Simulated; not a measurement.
Values are calculated unless marked as measured or tabulated.
Th9+, configuration [Xe] 4f14 5d(3/2: 3, 5/2: 6) 6s2 6p(1/2: 2, 3/2: 0) (not the ground configuration). Level of theory: Dirac Kohn-Sham, PBE, spin-unpolarised, spherical densities, finite nucleus; Fermi nuclear charge, rms radius 5.7848 fm (a radial shooting solver on a logarithmic mesh with Libxc functionals).

Radial electron density D(r) = 4 pi r^2 rho(r):

r (bohr),D(r) (e/bohr)
0.0008561,16.52
0.0009887,20.09
0.001142,24.32
0.001329,29.61
0.001535,35.49
0.001773,42.28
0.002048,50.02
0.002365,58.73
0.002731,68.33
0.003154,78.70
0.003642,89.58
0.004207,100.6
0.004858,111.3
0.005656,121.5
0.006531,129.5
0.007543,135.1
0.008711,137.8
0.01006,137.4
0.01162,134.3
0.01342,129.4
0.0155,124.4
0.0179,121.4
0.02067,122.5
0.02387,128.9
0.02779,141.2
0.03209,155.4
0.03706,167.6
0.0428,173.2
0.04943,169.5
0.05709,158.1
0.06593,145.3
0.07614,139.2
0.08794,144.4
0.1016,157.3
0.1182,167.0
0.1365,160.9
0.1577,139.2
0.1821,114.1
0.2103,101.3
0.2429,106.0
0.2805,116.7
0.324,116.7
0.3741,99.47
0.4321,73.44
0.499,51.78
0.5809,40.02
0.6709,35.53
0.7748,31.21
0.8948,24.79
1.033,17.82
1.193,12.15
1.378,8.061
1.592,4.996
1.838,2.668
2.123,1.143
2.472,0.3463
2.854,0.07946
3.297,0.01237
3.807,0.001239

D(r) has 4 maxima, at r = 0.00921, 0.0435, 0.121, 0.301 bohr, and minima at 0.0186, 0.0768, 0.215 bohr, inside which lie 2.06, 10.93, 30.08 electrons.

Run time: the run behind this needed 0.16 s on one thread (processor not recorded).
